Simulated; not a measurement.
Task: All-electron calculation, Dirac Kohn-Sham, PBE, spin-unpolarised, spherical densities, finite nucleus; open shells fill j = l - 1/2 first; Fermi nuclear charge, rms radius of each element as measured or else 0.836 A^(1/3) + 0.57 fm. Program: a radial shooting solver on a logarithmic mesh with Libxc functionals. Each species is in its NIST ground configuration. Rank Rn, Xe, Ar, Ne, Kr by radius at which the density is 0.001 e/bohr^3 (bohr), largest first.

Result: Rn 4.58, Xe 4.41, Kr 4.04, Ar 3.75, Ne 2.98.

Time and hardware: 10 timed runs behind this needed 0.04 to 0.17 s of wall time each (median 0.095 s), on one thread (processor not recorded).
